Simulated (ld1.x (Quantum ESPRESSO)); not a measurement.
## How hard is this carbon PAW potential?

| Property | Result |
| --- | --- |
| Element | C |
| Generator | ld1.x (Quantum ESPRESSO) 7.5 |
| Type | PAW |
| Functional | LDA (PZ) |
| Relativity | scalar-relativistic |
| Frozen core | [He] |
| Valence charge | 4 |
| Reference configuration | 2s2 2p1 (charge +1) |
| Partial waves | 2s (bound): rcut 0.95, rcutus 1.10 bohr; 2s channel at -1.55 Ry: rcut 0.95, rcutus 1.10 bohr; 2p (bound): rcut 2.00, rcutus 2.52 bohr; 2p channel at -0.1 Ry: rcut 2.00, rcutus 2.52 bohr |
| Local potential | all-electron potential smoothed inside 2.10 bohr (lloc = -1) |
| Core correction | Bessel-smoothed model core inside 1.05 bohr |
| Augmentation charge | BESSEL, radius 0.80 bohr |

The pseudo-atom Hamiltonian at the reference potential is diagonalised in spherical Bessel functions j_l(qr) that vanish at 20 bohr, with q² up to the cutoff. All-electron valence levels (Ry): 2s -1.8821, 2p -1.2585.

Task: How do the lowest levels (Ry) of each channel move with the cutoff, and are there ghosts?

Result:

| cutoff (Ry) | s #1 | p #1 | p #2 | d #1 | d #2 | f #1 | Σ f·Δε (mRy) |
| --- | --- | --- | --- | --- | --- | --- | --- |
| 8 | -1.8628 | -1.2521 | -0.2274 | -0.1445 | -0.0489 | -0.0430 | 44.9 |
| 10 | -1.8631 | -1.2568 | -0.2313 | -0.1446 | -0.0490 | -0.0430 | 39.6 |
| 12 | -1.8652 | -1.2581 | -0.2358 | -0.1446 | -0.0491 | -0.0430 | 34.2 |
| 15 | -1.8687 | -1.2583 | -0.2439 | -0.1446 | -0.0491 | -0.0430 | 27.0 |
| 18 | -1.8745 | -1.2584 | -0.2475 | -0.1447 | -0.0491 | -0.0430 | 15.4 |
| 21 | -1.8776 | -1.2584 | -0.2485 | -0.1447 | -0.0491 | -0.0430 | 9.1 |
| 25 | -1.8797 | -1.2585 | -0.2485 | -0.1447 | -0.0491 | -0.0430 | 4.8 |
| 30 | -1.8814 | -1.2585 | -0.2486 | -0.1447 | -0.0491 | -0.0430 | 1.5 |
| 35 | -1.8819 | -1.2585 | -0.2487 | -0.1447 | -0.0491 | -0.0430 | 0.5 |
| 40 | -1.8819 | -1.2585 | -0.2487 | -0.1447 | -0.0491 | -0.0430 | 0.4 |
| 45 | -1.8819 | -1.2585 | -0.2487 | -0.1447 | -0.0491 | -0.0430 | 0.4 |
| 400 | -1.8821 | -1.2585 | -0.2487 | -0.1447 | -0.0491 | -0.0430 | 0.0 |

Result: no extra level below or beside the all-electron valence levels (s, p, d, f tested); 10 mRy is reached at 21 Ry and 1 mRy at 35 Ry.

Test run stopped at test 2 of 9 (negative rho).

The run behind this took 0.66 s on one thread (processor not recorded).
